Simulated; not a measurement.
Consider the formal exchange of groups at a Ge–Si bond: `NC[SiH2][GeH3]` + `F[CH2][AlH2]` → `F[CH2][AlH][GeH3]` + `NC[SiH3]`.

Gas-phase electronic energies from the program, PBE0-D4/def2-TZVP geometries. CCSD(T)/CBS adds triple-zeta CCSD(T) − MP2 to the extrapolated MP2 energy (def2 sets, frozen cores). DFT in def2-TZVPP. B3LYP here is the variant with VWN-RPA as its local correlation; programs differ in this. For Ge outer-core shells are correlated without core-valence functions, which leaves a few kJ/mol of doubt a bond. Scalar relativity is left out up to krypton. Each species was taken in one conformer, which may not be the lowest.

```tsv
level	ΔE (kcal/mol)
r2SCAN-D4	-3.7
B3LYP-D4	-3.4
ωB97M-V	-3.4
B2PLYP	-4.1
PBE	-4.2
B3LYP	-4.6
SCS-MP2/def2-TZVPP	-3.5
SCS-MP2/def2-QZVPP	-3.4
```

(1) What does CCSD(T)/CBS give? (An estimate is asked.)

Largest T1 diagnostic among the species: 0.012.

Answers

(1) The program gave: -3.5 kcal/mol. The listed levels differ from it by -0.2, 0.1, 0.1, -0.6, -0.7, -1.1, 0.0, 0.1 kcal/mol.

The D4 term adds +1.1 kcal/mol with B3LYP and +0.6 kcal/mol with PBE0; it sums over pairs of atoms, weighted by their polarisabilities, and B3LYP, whose exchange is more repulsive, gets the larger term. In def2-TZVPP, CCSD(T) changes the Hartree–Fock value by +1.1 kcal/mol (the triples alone add +0.2 kcal/mol) and MP2 changes it by +1.6 kcal/mol.

CCSD(T)/CBS has its own doubt, a few kJ/mol and more with outer-core shells, so smaller differences from it don't rank the levels.

Wall times of runs on species here (7 to 13 atoms): PBE0-D4/def2-TZVPP single point (4 runs), 1.6 to 4.2 s each on 2 to 4 threads; B97M-V/def2-TZVPP single point (2 runs), 6 to 7.5 s each on 2 threads; MP2/def2-QZVPP single point (4 runs), 8 to 33 s each on 2 to 4 threads; CCSD(T)/def2-TZVPP single point (4 runs), 15 s to 4.7 min each on 2 to 4 threads. They ran on Arm Neoverse V1 or Arm Neoverse V2. The hosts were shared, and the program was a development build.
